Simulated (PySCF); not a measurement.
Isomers of C6H14NOP, mass 147.081 u with the commonest isotopes. Method: PBE0/pcSseg-1 in PySCF (dipole) on a GFN2-xTB geometry, gas phase. One conformer each, none proved a minimum here; rigid rotors.

Question: Order these by rotational constant C, smallest first.
A. `[CH3:1][P:2]([CH3:3])(=[O:4])[N:5]1[CH2:6][CH2:7][CH2:8][CH2:9]1` with C1–P2–N5–C6 -71°, P2–N5–C6–C7 -102°, N5–C6–C7–C8 -14°, C6–C7–C8–C9 -10°, C7–C8–C9–N5 30°
B. `[CH2:1]=[CH:2][CH2:3][P@@:4]([CH3:5])(=[O:6])[N:7]([CH3:8])[CH3:9]` with C1–C2–C3–P4 -93°, C2–C3–P4–C5 56°, C3–P4–N7–C8 -100°
C. `[CH3:1][C@@H:2]1[CH2:3][CH2:4][P@@:5]1(=[O:6])[N:7]([CH3:8])[CH3:9]` with C4–P5–N7–C8 49°

Answer: B (914.9 MHz), C (975.4 MHz), A (1016 MHz).

Question: Order these by out-of-plane moment Σ m c² = (Ia + Ib − Ic)/2, largest first.
A. `[CH3:1][C@@H:2]1[CH2:3][CH2:4][P@@:5]1(=[O:6])[N:7]([CH3:8])[CH3:9]` with C4–P5–N7–C8 49°
B. `[CH2:1]=[CH:2][CH2:3][P@@:4]([CH3:5])(=[O:6])[N:7]([CH3:8])[CH3:9]` with C1–C2–C3–P4 -93°, C2–C3–P4–C5 56°, C3–P4–N7–C8 -100°
C. `[CH3:1][P:2]([CH3:3])(=[O:4])[N:5]1[CH2:6][CH2:7][CH2:8][CH2:9]1` with C1–P2–N5–C6 -71°, P2–N5–C6–C7 -102°, N5–C6–C7–C8 -14°, C6–C7–C8–C9 -10°, C7–C8–C9–N5 30°

Answer: C (95.32 u·Å²), B (93.28 u·Å²), A (85.92 u·Å²).

Question: Order these by rotational constant A, largest first.
A. `[CH3:1][C@@H:2]1[CH2:3][CH2:4][P@@:5]1(=[O:6])[N:7]([CH3:8])[CH3:9]` with C4–P5–N7–C8 49°
B. `[CH3:1][P:2]([CH3:3])(=[O:4])[N:5]1[CH2:6][CH2:7][CH2:8][CH2:9]1` with C1–P2–N5–C6 -71°, P2–N5–C6–C7 -102°, N5–C6–C7–C8 -14°, C6–C7–C8–C9 -10°, C7–C8–C9–N5 30°
C. `[CH2:1]=[CH:2][CH2:3][P@@:4]([CH3:5])(=[O:6])[N:7]([CH3:8])[CH3:9]` with C1–C2–C3–P4 -93°, C2–C3–P4–C5 56°, C3–P4–N7–C8 -100°

Answer: B (2282 MHz), A (2083 MHz), C (1832 MHz).

| SMILES | point group | Ia (u·Å²) | Ib (u·Å²) | Ic (u·Å²) | κ | μa (D) | μb (D) | μc (D) |
| --- | --- | --- | --- | --- | --- | --- | --- | --- |
| C[C@@H]1CC[P@@]1(=O)N(C)C | C1 | 242.62 | 447.36 | 518.14 | -0.72 | 0.40 | 3.68 | 1.38 |
| C=CC[P@@](C)(=O)N(C)C | C1 | 275.88 | 463.08 | 552.39 | -0.62 | 1.85 | 3.35 | 1.03 |
| CP(C)(=O)N1CCCC1 | C1 | 221.50 | 466.64 | 497.50 | -0.89 | 2.19 | 3.57 | 0.78 |

Run times: 3 timed runs behind this (PBE0/pcSseg-1 NMR shielding; inputs of 23 atoms) took 41 s to 2.4 min of wall time each, on one thread (processor not recorded).
